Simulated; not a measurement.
Values are calculated unless marked as measured or tabulated.
At, configuration [Hg] 6p5 (the NIST ground configuration).

Code: a radial shooting solver on a logarithmic mesh with Libxc functionals. Model: Dirac Kohn-Sham, PBE, spin-unpolarised, spherical densities, finite nucleus; open shells fill j = l - 1/2 first; Fermi nuclear charge, rms radius 5.5391 fm.

Energy parts (hartree):
| part | energy |
|---|---|
| total | -22919.5676 |
| kinetic | 27020.7623 |
| electron-nucleus | -58284.3623 |
| Hartree | 8759.6247 |
| exchange-correlation | -415.5923 |

Orbitals (lengths in bohr, moments of r in powers of bohr):
orbital  occ.  eigenvalue (hartree)       <r^4>      <r^2>  small-component weight
1s1/2       2             -3515.837   2.957e-07  0.0003254                1.06e-01
2s1/2       2             -636.8185  0.00004170   0.004856                2.46e-02
2p1/2       2             -612.7358  0.00002434   0.003395                2.48e-02
2p3/2       4             -517.1989  0.00004102   0.004571                2.15e-02
3s1/2       2             -155.3413    0.001496    0.03142                8.34e-03
3p1/2       2             -144.3566    0.001286    0.02844                8.30e-03
3p3/2       4             -122.8203    0.001886    0.03470                7.36e-03
3d3/2       4             -104.8170    0.001222    0.02633                7.25e-03
3d5/2       6             -100.2877    0.001368    0.02801                7.00e-03
4s1/2       2             -36.56806     0.03197     0.1490                2.92e-03
4p1/2       2             -31.73351     0.03331     0.1503                2.82e-03
4p3/2       4             -26.35556     0.04774     0.1803                2.46e-03
4d3/2       4             -18.49008     0.05336     0.1847                2.26e-03
4d5/2       6             -17.48706     0.05925     0.1948                2.17e-03
4f5/2       6              -7.23866     0.07888     0.2044                1.81e-03
4f7/2       8              -7.00002     0.08333     0.2102                1.78e-03
5s1/2       2              -6.80826      0.6939     0.6981                8.35e-04
5p1/2       2              -5.07958      0.8979     0.7845                7.46e-04
5p3/2       4              -3.98477       1.334     0.9539                6.29e-04
5d3/2       4              -1.52319       3.162      1.397                4.41e-04
5d5/2       6              -1.37951       3.644      1.495                4.15e-04
6s1/2       2              -0.69942       28.70      4.342                1.49e-04
6p1/2       2              -0.32003       70.09      6.510                9.86e-05
6p3/2       3              -0.21215       133.6      8.853                7.17e-05

The highest occupied level is 6p3/2 at -5.773 eV. Summed over all electrons, <r^2> = 76.31 bohr^2, which gives a Langevin (diamagnetic) susceptibility term of -60.4 x 10^-6 cm^3/mol.

Timing: the calculation behind this took 0.22 s of wall time on one thread (processor not recorded).
